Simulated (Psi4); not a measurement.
Interaction energy of CHF3 ··· BF3 (SMILES FC(F)F and FB(F)F). Monomers: optimised at B3LYP-D3(BJ) (def2-TZVP), held rigid. Orientation: a higher rigid-body minimum at GFN2-xTB. The monomers approach along the line of their centres of mass (distance R); nothing else relaxes.

Geometry at R = 3.24 Å (first 5 atoms: monomer A):
```
9

F      1.1821    -0.4740    -0.3460
C     -0.0048     0.0581    -0.0228
F     -0.9717    -0.7222    -0.5254
F     -0.1173     0.0676     1.3127
H     -0.0883     1.0705    -0.4186
F     -2.0155    -3.6176    -0.2718
B     -1.6324    -2.9813     0.8143
F     -2.5014    -2.2748     1.5043
F     -0.3794    -3.0491     1.2095
```

Levels of theory: PBE/def2-TZVP, counterpoise-corrected (Psi4); PBE-D3(BJ)/def2-TZVP, counterpoise-corrected (Psi4); SAPT0/jun-cc-pVDZ, frozen core (Psi4).

Interaction energies in kJ/mol; the last columns give the difference from SAPT0:

```
R / Å  PBE/def2-TZVP  PBE-D3(BJ)/def2-TZVP  SAPT0/jun-cc-pVDZ  PBE/def2-TZVP − SAPT0/jun-cc-pVDZ  PBE-D3(BJ)/def2-TZVP − SAPT0/jun-cc-pVDZ
-----  -------------  --------------------  -----------------  ---------------------------------  ----------------------------------------
2.62           33.62                 27.71              22.55                              11.07                                      5.16
2.82           13.06                  7.75               5.39                               7.67                                      2.37
3.07            1.80                 -2.70              -3.22                               5.02                                      0.52
3.24           -1.32                 -5.28              -5.17                               3.84                                     -0.12
3.45           -2.82                 -6.13              -5.62                               2.80                                     -0.51
3.68           -3.05                 -5.73              -5.06                               2.01                                     -0.67
3.98           -2.60                 -4.57              -3.94                               1.34                                     -0.63
4.22           -2.10                 -3.61              -3.11                               1.02                                     -0.50
4.76           -1.16                 -1.99              -1.82                               0.66                                     -0.17
5.45           -0.53                 -0.92              -0.98                               0.45                                      0.06
6.41           -0.23                 -0.38              -0.48                               0.25                                      0.10
7.74           -0.10                 -0.15              -0.21                               0.11                                      0.06
```

PBE/def2-TZVP is furthest from SAPT0/jun-cc-pVDZ at 2.62 (11.07 kJ/mol, above); its mean absolute difference over the points is 3.02 kJ/mol.

PBE-D3(BJ)/def2-TZVP is furthest from SAPT0/jun-cc-pVDZ at 2.62 (5.16 kJ/mol, above); its mean absolute difference over the points is 0.91 kJ/mol.
